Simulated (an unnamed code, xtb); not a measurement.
One start relaxed at several levels (xtb for GFN2-xTB, else the unnamed code in def2-TZVP; correlated levels with the program's default frozen cores; the unnamed code runs restricted): Ca2O2, start arrangement: rhombus, atoms in the order Ca-O-Ca-O.

```xyz
4

Ca    -1.2297     0.2231     0.3392
O     -0.1189     1.6576    -1.5215
Ca     1.2297    -0.2231    -0.3392
O      0.1189    -1.6576     1.5215
```
Charge 0, spin multiplicity 1.

MP2 started from a stationary point reached with PBE0-D3(BJ)/def2-TZVP. Bonds are judged by distance (1.2 times the sum of covalent radii, 1.32 for bridging hydrogen, 1.5 where pieces are held stiffly; atoms across a flat four-ring of two O, N, S or halogen bridges, and doubly bridged s-block atoms, are not joined).

```json
[
 {"level": "GFN2-xTB", "first stationary point": "minimum", "lowering from it (kcal/mol)": "0.0", "final structure": "network as at the start; planar, 4 bonds (2 Ca with 2 neighbours, 2 O with 2 neighbours)", "point group": "D2h", "Ca–O bonds (Å)": "2.066", "lowest mode (cm⁻¹)": "153", "rough cost (core-s, shared machine)": "-"},
 {"level": "PBE0-D3(BJ)", "first stationary point": "minimum", "lowering from it (kcal/mol)": "0.0", "final structure": "network as at the start; planar, 4 bonds (2 Ca with 2 neighbours, 2 O with 2 neighbours)", "point group": "D2h", "Ca–O bonds (Å)": "2.034", "lowest mode (cm⁻¹)": "229", "rough cost (core-s, shared machine)": "40"},
 {"level": "MP2", "first stationary point": "minimum", "lowering from it (kcal/mol)": "0.0", "final structure": "network as at the start; planar, 4 bonds (2 Ca with 2 neighbours, 2 O with 2 neighbours)", "point group": "D2h", "Ca–O bonds (Å)": "(withheld)", "lowest mode (cm⁻¹)": "(withheld)", "rough cost (core-s, shared machine)": "70 (from a pre-relaxed start)"}
]
```

Problem. Estimate the withheld MP2 entries.

Solution. 
- MP2, Ca–O bonds (Å): 2.069
- MP2, lowest mode (cm⁻¹): 222

The multiplicity was held at 1; other spin states were not compared, and one may lie lower.
MP2: Frozen core orbitals: 12, fewer than the noble-gas cores hold.
